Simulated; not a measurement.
C₂H₆AlNOSi (`C=N[SiH]1[CH2][Al]1[OH]`) at its PBE0-D4/def2-TZVP geometry, where that method's forces vanish. Total charge 0; spin multiplicity 1.

| atom | x (Å) | y (Å) | z (Å) |
| --- | --- | --- | --- |
| C1 | 1.829 | 1.207 | 1.437 |
| N2 | 1.977 | 0.296 | 0.581 |
| Si3 | 0.706 | -0.704 | -0.059 |
| C4 | -1.139 | -0.486 | 0.433 |
| Al5 | -1.093 | -0.457 | -1.507 |
| O6 | -2.153 | -0.316 | -2.813 |
| H7 | 0.866 | 1.470 | 1.902 |
| H8 | 2.691 | 1.797 | 1.769 |
| H9 | 1.138 | -2.114 | 0.134 |
| H10 | -1.617 | -1.073 | 1.216 |
| H11 | -1.329 | 0.586 | 0.628 |
| H12 | -1.876 | -0.207 | -3.721 |

Problem. For each bond, give half the difference of the two atoms' forces along it (eV/Å; positive pushes the atoms apart) under PBE-D4, r2SCAN-D4, B3LYP-D4, ωB97M-V in def2-TZVPP. (Best estimate.)

Solution. The calculation gave: 
```
   bond  length (Å)  PBE-D4  r2SCAN-D4  B3LYP-D4  ωB97M-V
  C1–N2       1.259    0.71       0.34      0.16     0.00
  C1–H7       1.102   -0.03      -0.06     -0.06    -0.07
  C1–H8       1.096   -0.05      -0.09     -0.12    -0.09
 N2–Si3       1.739   -0.15      -0.13      0.00     0.20
 Si3–C4       1.922    0.09       0.06      0.14    -0.02
Si3–Al5       2.322   -0.10       0.02      0.00    -0.16
 Si3–H9       1.487    0.06      -0.03     -0.15    -0.15
 C4–Al5       1.940   -0.07      -0.05      0.02    -0.03
 C4–H10       1.089    0.09       0.00     -0.06    -0.07
 C4–H11       1.106    0.11       0.00     -0.09    -0.03
 Al5–O6       1.688    0.20       0.05      0.06     0.12
 O6–H12       0.956    0.35       0.01      0.01    -0.06
```

B3LYP here is the variant with VWN-RPA as its local correlation; programs differ in this.

Results of the Gaussian-basis code of the program.

Wall times of runs on this molecule (12 atoms): PBE-D4/def2-TZVPP single point, 3.4 s; PBE0-D4/def2-TZVPP single point, 4.3 s; B3LYP-D4/def2-TZVPP single point, 6.5 s; r2SCAN-D4/def2-TZVPP single point, 6.5 s; wB97M-V/def2-TZVPP single point, 17 s; PBE0-D4/def2-TZVP relaxation, 65 s. They ran on 4 threads of Arm Neoverse V1. The hosts were shared with other jobs. The program was a development build.
